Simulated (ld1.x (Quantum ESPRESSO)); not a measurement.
# Sc RRKJ: all-electron and pseudo phase curves

```json
{"Element": "Sc", "Generator": "ld1.x (Quantum ESPRESSO) 7.5", "Type": "norm-conserving RRKJ (Kleinman–Bylander form)", "Functional": "PBE", "Relativity": "scalar-relativistic", "Frozen core": "[Ne]", "Valence charge": "11", "Reference configuration": "3s2 3p6 3d2 4s1 4p0", "Partial waves": "3s (bound): rc 1.20 bohr; 3p (bound): rc 1.55 bohr; 3d (bound): rc 2.10 bohr", "Local potential": "the d channel", "Core correction": "none", "rho0": "0.01"}
```

Occupied shells without a wave of their own: 4s. They enter only through the test configuration that unscreens the potential.

The phase is arctan(r·u′/u) with u = r·R(r), unwrapped; energies in Ry, scanned from -6 to 5 Ry. A pole is an energy at which the radial function vanishes at the test radius. The pseudo phase is shifted by a multiple of π to meet the all-electron one at the reference energy, and phase errors are pseudo minus all-electron; the curves can meet again beyond the range given. Levels narrower than the energy grid can be missing from the lists of poles.

Question: For each channel, where are the poles, and over which energies does the pseudopotential scatter like the atom?

Answer:

| channel | radius (bohr) | reference energy (Ry) | poles, all-electron | poles, pseudo | unbroken range about the reference energy with phases within 0.05 rad | phase error 1 Ry above the reference energy (rad) |
| --- | --- | --- | --- | --- | --- | --- |
| s | 2.31 | -3.83 | -3.70, 4.62 | -3.70, 3.50 | below 0.2 | +0.004 |
| p | 2.31 | -2.27 | -2.04 | -2.03 | below 0.6 | +0.006 |
| d | 2.31 | -0.10 | 0.56 | 0.59 | below 1.5 | +0.023 |

Phases in the p channel:

```csv
E (Ry),all-electron,pseudo
-6.00,1.377,1.378
-5.48,1.365,1.367
-4.96,1.351,1.352
-4.44,1.331,1.333
-3.92,1.302,1.304
-3.40,1.252,1.255
-2.88,1.114,1.119
-2.36,-0.860,-0.858
-1.84,-1.663,-1.659
-1.32,-1.774,-1.768
-0.80,-1.846,-1.836
-0.28,-1.923,-1.906
0.24,-2.034,-2.001
0.76,-2.228,-2.161
1.28,-2.651,-2.487
1.80,-3.461,-3.195
2.32,-4.080,-3.942
2.84,-4.354,-4.296
3.36,-4.491,-4.465
3.88,-4.573,-4.561
4.40,-4.628,-4.625
4.92,-4.669,-4.673
```

Time and hardware: the run behind this took 1.6 s of wall time on one thread (processor not recorded).
